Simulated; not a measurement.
## Nudged elastic band run: CH5NSSn

The input (input.yaml):

```yaml
crystal:
  periodic: [false, false, false]
  atoms:
    - { symbol: "N", position_ang: [-0.894902, 1.767293, -0.395626] }
    - { symbol: Sn, position_ang: [0.619589, 0.433895, -0.021857] }
    - { symbol: C, position_ang: [0.186057, -1.528599, 0.705561] }
    - { symbol: S, position_ang: [0.631353, -1.757298, -1.109957] }
    - { symbol: H, position_ang: [-1.805284, 1.303938, -0.404496] }
    - { symbol: H, position_ang: [-0.784968, 2.219707, -1.305338] }
    - { symbol: H, position_ang: [2.101812, 1.257161, 0.15683] }
    - { symbol: H, position_ang: [-0.858558, -1.756714, 0.950209] }
    - { symbol: H, position_ang: [0.893401, -1.985584, 1.407776] }
basis:
  gaussian: { orbitals: def2-SVP }
hamiltonian:
  xc: b3lyp
neb:
  order_check: false
  images: 5
  f_tol: 0.03
  max_iterations: 60
  final_atoms:
    - { symbol: "N", position_ang: [-1.14068074, 1.70039068, -0.62680812] }
    - { symbol: Sn, position_ang: [0.26640134, 0.70500631, 0.55191848] }
    - { symbol: C, position_ang: [-0.08712882, -1.38600086, 0.23495441] }
    - { symbol: S, position_ang: [0.86052577, -2.74058417, 0.67006164] }
    - { symbol: H, position_ang: [-1.83780252, 2.19130539, -0.06596393] }
    - { symbol: H, position_ang: [-0.71196983, 2.39394538, -1.24204052] }
    - { symbol: H, position_ang: [1.78884489, 0.99267704, -0.27627701] }
    - { symbol: H, position_ang: [2.09823725, -2.22303846, 0.44625272] }
    - { symbol: H, position_ang: [-1.14792733, -1.67990232, 0.29100433] }
  initial_path:
    images:
      - { positions_ang: [[-0.894902, 1.767293, -0.395626], [0.619589, 0.433895, -0.021857], [0.186057, -1.528599, 0.705561], [0.631353, -1.757298, -1.109957], [-1.805284, 1.303938, -0.404496], [-0.784968, 2.219707, -1.305338], [2.101812, 1.257161, 0.15683], [-0.858558, -1.756714, 0.950209], [0.893401, -1.985584, 1.407776]] }
      - { positions_ang: [[-0.95611309, 1.69957197, -0.37118246], [0.60266253, 0.46982463, 0.03133798], [0.17596238, -1.45593396, 0.81923672], [0.53327489, -1.76845568, -0.95959784], [-1.65598727, 1.32575857, -0.71745915], [-0.81001971, 2.35836549, -0.97664168], [2.10317961, 1.19511199, -0.08935659], [-0.84835938, -1.98426239, 0.74341146], [0.94390004, -1.88618161, 1.50335356]] }
      - { positions_ang: [[-1.01732417, 1.63185093, -0.34673893], [0.58573605, 0.50575426, 0.08453296], [0.16586777, -1.38326892, 0.93291244], [0.43519678, -1.77961337, -0.80923869], [-1.50669055, 1.34757913, -1.03042229], [-0.83507141, 2.49702397, -0.64794535], [2.10454721, 1.13306298, -0.33554318], [-0.83816076, -2.21181077, 0.53661392], [0.99439908, -1.78677923, 1.59893113]] }
      - { positions_ang: [[-1.07853526, 1.5641299, -0.32229539], [0.56880958, 0.5416839, 0.13772794], [0.15577315, -1.31060387, 1.04658816], [0.33711867, -1.79077105, -0.65887953], [-1.35739382, 1.3693997, -1.34338544], [-0.86012312, 2.63568246, -0.31924903], [2.10591482, 1.07101397, -0.58172976], [-0.82796214, -2.43935916, 0.32981638], [1.04489813, -1.68737684, 1.69450869]] }
      - { positions_ang: [[-1.09925042, 1.60955016, -0.42379964], [0.46800683, 0.5961247, 0.27579145], [0.07480583, -1.3357362, 0.77604358], [0.5115877, -2.10737542, -0.21589914], [-1.51753006, 1.64336826, -0.91757827], [-0.81073869, 2.55510343, -0.62684619], [2.00022484, 1.04490166, -0.47991218], [0.14743766, -2.36725226, 0.36862849], [0.31395631, -1.68488533, 1.22667391]] }
      - { positions_ang: [[-1.11996558, 1.65497042, -0.52530388], [0.36720409, 0.65056551, 0.41385496], [-0.0061615, -1.36086853, 0.50549899], [0.68605673, -2.4239798, 0.22708125], [-1.67766629, 1.91733683, -0.4917711], [-0.76135426, 2.47452441, -0.93444336], [1.89453487, 1.01878935, -0.37809459], [1.12283745, -2.29514536, 0.40744061], [-0.41698551, -1.68239382, 0.75883912]] }
      - { positions_ang: [[-1.14068074, 1.70039068, -0.62680812], [0.26640134, 0.70500631, 0.55191848], [-0.08712882, -1.38600086, 0.23495441], [0.86052577, -2.74058417, 0.67006164], [-1.83780252, 2.19130539, -0.06596393], [-0.71196983, 2.39394538, -1.24204052], [1.78884489, 0.99267704, -0.27627701], [2.09823725, -2.22303846, 0.44625272], [-1.14792733, -1.67990232, 0.29100433]] }
```

Run as:

```bash
$ dft run input.yaml --threads 2 --pin off --max-ram 3072MiB --backend cpu --events-out ev --progress --plain --runs-dir out
```

Output, in part (warnings, iteration lines):

```
NEB end point (image 0): max|allowed force component| = 1.936e-2 eV/Å (the criterion of neb.relax_end_points is 1.000e-2)
NEB end point (image 6): max|allowed force component| = 6.505e-3 eV/Å (the criterion of neb.relax_end_points is 1.000e-2)
NEB iter   1: max|band force component| = 3.156e2 eV/Å  barrier→ = 103.5084 eV  barrier← = 102.3650 eV  Δτ_max = 0.2000 Å  (206 SCF iters)
NEB iter   2: max|band force component| = 1.442e2 eV/Å  barrier→ = 54.7755 eV  barrier← = 53.6321 eV  Δτ_max = 0.2000 Å  (175 SCF iters)
NEB iter   3: max|band force component| = 6.155e1 eV/Å  barrier→ = 26.7323 eV  barrier← = 25.5889 eV  Δτ_max = 0.1982 Å  (176 SCF iters)
NEB iter   4: max|band force component| = 3.228e1 eV/Å  barrier→ = 12.3587 eV  barrier← = 11.2153 eV  Δτ_max = 0.1996 Å  (170 SCF iters)
NEB iter   5: max|band force component| = 1.565e1 eV/Å  barrier→ = 6.1888 eV  barrier← = 5.0454 eV  Δτ_max = 0.1995 Å  (170 SCF iters)
NEB iter   6: max|band force component| = 8.156e0 eV/Å  barrier→ = 3.8351 eV  barrier← = 2.6917 eV  Δτ_max = 0.2000 Å  (170 SCF iters)
NEB iter   7: max|band force component| = 4.861e0 eV/Å  barrier→ = 3.9233 eV  barrier← = 2.7799 eV  Δτ_max = 0.1992 Å  (166 SCF iters)
NEB iter   8: max|band force component| = 3.873e0 eV/Å  barrier→ = 3.5708 eV  barrier← = 2.4274 eV  Δτ_max = 0.2000 Å  (169 SCF iters)
NEB iter   9: max|band force component| = 2.386e0 eV/Å  barrier→ = 2.6849 eV  barrier← = 1.5415 eV  Δτ_max = 0.2000 Å  (171 SCF iters)
NEB iter  10: max|band force component| = 1.808e0 eV/Å  barrier→ = 2.0212 eV  barrier← = 0.8778 eV  Δτ_max = 0.1980 Å  (174 SCF iters)
NEB iter  11: max|band force component| = 1.583e0 eV/Å  barrier→ = 1.7467 eV  barrier← = 0.6033 eV  Δτ_max = 0.2000 Å  (165 SCF iters)
NEB iter  12: max|band force component| = 2.578e0 eV/Å  barrier→ = 1.6908 eV  barrier← = 0.5474 eV  Δτ_max = 0.0923 Å  (165 SCF iters)
NEB iter  13: max|band force component| = 1.867e0 eV/Å  barrier→ = 1.5563 eV  barrier← = 0.4129 eV  Δτ_max = 0.1002 Å  (160 SCF iters)
NEB iter  14: max|band force component| = 1.323e0 eV/Å  barrier→ = 1.4993 eV  barrier← = 0.3559 eV  Δτ_max = 0.1983 Å  (161 SCF iters)
NEB iter  15: max|band force component| = 7.646e-1 eV/Å  barrier→ = 1.5135 eV  barrier← = 0.3701 eV  Δτ_max = 0.2000 Å  (171 SCF iters)
NEB iter  16: max|band force component| = 2.305e0 eV/Å  barrier→ = 1.6011 eV  barrier← = 0.4577 eV  Δτ_max = 0.1020 Å  (169 SCF iters)
NEB iter  17: max|band force component| = 1.558e0 eV/Å  barrier→ = 1.6171 eV  barrier← = 0.4737 eV  Δτ_max = 0.1009 Å  (160 SCF iters)
NEB iter  18: max|band force component| = 1.486e0 eV/Å  barrier→ = 1.7004 eV  barrier← = 0.5570 eV  Δτ_max = 0.0502 Å  (161 SCF iters)
NEB iter  19: max|band force component| = 5.854e-1 eV/Å  barrier→ = 1.7309 eV  barrier← = 0.5875 eV  Δτ_max = 0.1011 Å  (163 SCF iters)
NEB iter  20: max|band force component| = 2.062e0 eV/Å  barrier→ = 1.8204 eV  barrier← = 0.6770 eV  Δτ_max = 0.0502 Å  (163 SCF iters)
NEB iter  21: max|band force component| = 8.661e-1 eV/Å  barrier→ = 1.8824 eV  barrier← = 0.7390 eV  Δτ_max = 0.1005 Å  (165 SCF iters)
NEB iter  22: max|band force component| = 7.264e-1 eV/Å  barrier→ = 1.9780 eV  barrier← = 0.8346 eV  Δτ_max = 0.1004 Å  (174 SCF iters)
NEB iter  23: max|band force component| = 1.592e0 eV/Å  barrier→ = 2.0300 eV  barrier← = 0.8866 eV  Δτ_max = 0.0502 Å  (169 SCF iters)
NEB iter  24: max|band force component| = 7.739e-1 eV/Å  barrier→ = 2.0417 eV  barrier← = 0.8983 eV  Δτ_max = 0.1016 Å  (161 SCF iters)
NEB iter  25: max|band force component| = 9.103e-1 eV/Å  barrier→ = 2.0679 eV  barrier← = 0.9245 eV  Δτ_max = 0.0501 Å  (161 SCF iters)
NEB iter  26: max|band force component| = 8.300e-1 eV/Å  barrier→ = 2.1031 eV  barrier← = 0.9597 eV  Δτ_max = 0.0251 Å  (160 SCF iters)
NEB iter  27: max|band force component| = 7.778e-1 eV/Å  barrier→ = 2.1204 eV  barrier← = 0.9770 eV  Δτ_max = 0.0251 Å  (161 SCF iters)
NEB iter  28: max|band force component| = 7.500e-1 eV/Å  barrier→ = 2.1327 eV  barrier← = 0.9893 eV  Δτ_max = 0.0500 Å  (160 SCF iters)
NEB iter  29: max|band force component| = 1.290e0 eV/Å  barrier→ = 2.1460 eV  barrier← = 1.0026 eV  Δτ_max = 0.0252 Å  (158 SCF iters)
NEB iter  30: max|band force component| = 8.124e-1 eV/Å  barrier→ = 2.1373 eV  barrier← = 0.9939 eV  Δτ_max = 0.0500 Å  (161 SCF iters)
NEB iter  31: max|band force component| = 8.050e-1 eV/Å  barrier→ = 2.1487 eV  barrier← = 1.0053 eV  Δτ_max = 0.1010 Å  (162 SCF iters)
NEB iter  32: max|band force component| = 1.152e0 eV/Å  barrier→ = 2.1605 eV  barrier← = 1.0171 eV  Δτ_max = 0.0504 Å  (161 SCF iters)
NEB iter  33: max|band force component| = 8.667e-1 eV/Å  barrier→ = 2.1701 eV  barrier← = 1.0267 eV  Δτ_max = 0.0983 Å  (161 SCF iters)
NEB iter  34: max|band force component| = 2.577e0 eV/Å  barrier→ = 2.1541 eV  barrier← = 1.0107 eV  Δτ_max = 0.0495 Å  (160 SCF iters)
NEB iter  35: max|band force component| = 1.169e0 eV/Å  barrier→ = 2.1711 eV  barrier← = 1.0277 eV  Δτ_max = 0.0250 Å  (155 SCF iters)
NEB iter  36: max|band force component| = 1.128e0 eV/Å  barrier→ = 2.1731 eV  barrier← = 1.0297 eV  Δτ_max = 0.0497 Å  (151 SCF iters)
NEB iter  37: max|band force component| = 1.333e0 eV/Å  barrier→ = 2.1899 eV  barrier← = 1.0465 eV  Δτ_max = 0.1002 Å  (160 SCF iters)
NEB iter  38: max|band force component| = 4.189e0 eV/Å  barrier→ = 2.2425 eV  barrier← = 1.0991 eV  Δτ_max = 0.0501 Å  (161 SCF iters)
NEB iter  39: max|band force component| = 1.910e0 eV/Å  barrier→ = 2.2597 eV  barrier← = 1.1163 eV  Δτ_max = 0.0499 Å  (161 SCF iters)
NEB iter  40: max|band force component| = 1.353e0 eV/Å  barrier→ = 2.2849 eV  barrier← = 1.1415 eV  Δτ_max = 0.0993 Å  (160 SCF iters)
NEB iter  41: max|band force component| = 4.225e0 eV/Å  barrier→ = 2.3440 eV  barrier← = 1.2006 eV  Δτ_max = 0.0499 Å  (161 SCF iters)
NEB iter  42: max|band force component| = 1.522e0 eV/Å  barrier→ = 2.3923 eV  barrier← = 1.2489 eV  Δτ_max = 0.0983 Å  (161 SCF iters)
NEB iter  43: max|band force component| = 1.518e0 eV/Å  barrier→ = 2.4692 eV  barrier← = 1.3258 eV  Δτ_max = 0.1001 Å  (161 SCF iters)
NEB iter  44: max|band force component| = 2.528e0 eV/Å  barrier→ = 2.5573 eV  barrier← = 1.4139 eV  Δτ_max = 0.0509 Å  (161 SCF iters)
NEB iter  45: max|band force component| = 1.686e0 eV/Å  barrier→ = 2.5907 eV  barrier← = 1.4473 eV  Δτ_max = 0.0985 Å  (160 SCF iters)
NEB iter  46: max|band force component| = 1.743e0 eV/Å  barrier→ = 2.6397 eV  barrier← = 1.4963 eV  Δτ_max = 0.1015 Å  (158 SCF iters)
NEB iter  47: max|band force component| = 2.950e0 eV/Å  barrier→ = 2.7258 eV  barrier← = 1.5825 eV  Δτ_max = 0.0499 Å  (163 SCF iters)
NEB iter  48: max|band force component| = 2.107e0 eV/Å  barrier→ = 2.7777 eV  barrier← = 1.6343 eV  Δτ_max = 0.0976 Å  (160 SCF iters)
NEB iter  49: max|band force component| = 2.303e0 eV/Å  barrier→ = 2.8639 eV  barrier← = 1.7206 eV  Δτ_max = 0.0498 Å  (164 SCF iters)
NEB iter  50: max|band force component| = 2.379e0 eV/Å  barrier→ = 2.8916 eV  barrier← = 1.7482 eV  Δτ_max = 0.0998 Å  (166 SCF iters)
NEB iter  51: max|band force component| = 2.208e0 eV/Å  barrier→ = 2.9020 eV  barrier← = 1.7586 eV  Δτ_max = 0.0993 Å  (170 SCF iters)
NEB iter  52: max|band force component| = 4.979e0 eV/Å  barrier→ = 2.8609 eV  barrier← = 1.7175 eV  Δτ_max = 0.0499 Å  (167 SCF iters)
NEB iter  53: max|band force component| = 2.141e0 eV/Å  barrier→ = 2.8169 eV  barrier← = 1.6735 eV  Δτ_max = 0.1002 Å  (158 SCF iters)
NEB iter  54: max|band force component| = 1.520e0 eV/Å  barrier→ = 2.7793 eV  barrier← = 1.6359 eV  Δτ_max = 0.2000 Å  (161 SCF iters)
NEB iter  55: max|band force component| = 2.186e0 eV/Å  barrier→ = 2.7550 eV  barrier← = 1.6117 eV  Δτ_max = 0.0989 Å  (157 SCF iters)
NEB iter  56: max|band force component| = 1.088e0 eV/Å  barrier→ = 2.7377 eV  barrier← = 1.5943 eV  Δτ_max = 0.1994 Å  (159 SCF iters)
NEB iter  57: max|band force component| = 1.101e0 eV/Å  barrier→ = 2.6699 eV  barrier← = 1.5265 eV  Δτ_max = 0.1004 Å  (158 SCF iters)
NEB iter  58: max|band force component| = 1.263e0 eV/Å  barrier→ = 2.6104 eV  barrier← = 1.4670 eV  Δτ_max = 0.0499 Å  (156 SCF iters)
NEB iter  59: max|band force component| = 8.852e-1 eV/Å  barrier→ = 2.5621 eV  barrier← = 1.4187 eV  Δτ_max = 0.0499 Å  (157 SCF iters)
NEB iter  60: max|band force component| = 8.005e-1 eV/Å  barrier→ = 2.5103 eV  barrier← = 1.3669 eV  Δτ_max = 0.1024 Å  (158 SCF iters)
Error: NEB band did not converge after 60 iterations: max|band force component| = 8.01e-1 eV/Å (threshold 3.0e-2); raise `neb.max_iterations` in a new run, which can start from the last band evaluated (`neb.initial_path`, with `crystal.atoms` and `neb.final_atoms` set to its first and last images), …
```

The run ended unconverged. The band didn't meet its force threshold, so its energies are provisional: the largest band force was still 0.80 eV/Å, and over the last iterations the top moved between 2.51 and 2.61 eV. Neighbouring images lie up to 3.1 Å apart, so the band is torn or far too coarse. The orbitals stay closed-shell, which can raise the energy where a bond breaks towards radicals; this wasn't checked here.

Final band (atoms are numbered from 1 in the order of the input):

| image | path coordinate (Å) | energy (eV) | Sn2–S4 (Å) | C3–H8 (Å) | S4–H8 (Å) |
| --- | --- | --- | --- | --- | --- |
| 0 | 0.00 | 0.00 | 2.45 | 1.10 | 2.54 |
| 1 | 3.05 | 0.18 | 3.40 | 1.10 | 2.40 |
| 2 | 6.11 | 0.02 | 3.18 | 1.10 | 2.39 |
| 3 | 9.19 | 2.51 | 4.42 | 2.34 | 1.37 |
| 4 | 12.13 | 2.24 | 3.90 | 2.46 | 1.38 |
| 5 | 15.08 | 1.27 | 3.39 | 2.40 | 1.36 |
| 6 | 18.03 | 1.14 | 3.50 | 2.35 | 1.36 |

Run time: 14 min on 2 threads of Arm Neoverse V1, on a shared host, peak memory 0.23 GiB.
